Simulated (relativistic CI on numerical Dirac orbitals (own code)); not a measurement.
Radial Dirac CI calculation of Bi¹⁸⁺.

Command:

```sh
python run_levels.py task.json out
```

Input:

```
atom Bi  Z=83  charge=18  electrons=65
nucleus A=209  rms_radius_fm=5.5211
hamiltonian dirac-coulomb  breit=on  qed=on  c_scale=1
orbitals kli  potential=per-configuration
slater_scale 1
correlation none
mixing on
grid step=0.008 r_max=31.8
scf mixing=0.4 start=green max_iterations=150 tolerance=2e-08 node_fill=0.2
configurations
  [Kr] 4d10 4f14 5s2 5p3
end
```

Output:

```
SCF 1: [Kr] 4d10 4f14 5s2 5p3
 iter      energy (Ha)   residual   last orbital (Ha)
    1    -21154.182015   7.13e+00    -30.08286
    2    -21397.318383   3.20e+00    -22.21058
    3    -21447.305067   5.36e-01    -16.89847
    4    -21450.331372   4.11e-01    -17.11081
    5    -21450.928983   5.74e-02    -16.43771
    6    -21450.908050   4.28e-03    -16.39311
    7    -21450.910729   2.22e-03    -16.38357
    8    -21450.912029   3.11e-04    -16.38497
    9    -21450.912294   4.47e-05    -16.38523
   10    -21450.912272   3.91e-06    -16.38518
   11    -21450.912270   4.73e-07    -16.38518
   12    -21450.912270   4.15e-10    -16.38518
orbital energies (Ha): 4p3/2 -38.4196  4d3/2 -30.9126  4d5/2 -30.0256  4f5/2 -20.2702  4f7/2 -20.0612  5s -19.3179  5p1/2 -17.5653  5p3/2 -16.3852
configuration averages (Ha): Dirac-Coulomb, Breit, QED
  5p3                         -21450.912270   25.736483   17.829674
levels: no., configuration, term, J, E (cm-1), weight
   1 5p3                    2P*  3/2              0.0  0.45
   2 5p3                    4S*  3/2         229958.2  0.53
   3 5p3                    2D*  5/2         254290.8  1.00
   4 5p3                    2P*  1/2         284071.1  1.00
   5 5p3                    2P*  3/2         519464.1  0.54
lowest total energy -21408.506062 Ha
end: converged
```

Against the reference input this run has: node fill of the KLI weights 0.2, end of the grid at 31.8 bohr, grid step 0.008. The reference run ends at -21408.491575 Ha with Breit and QED terms.

Run time about 0.14 s of CPU on one thread of Neoverse-V2 (shared host).
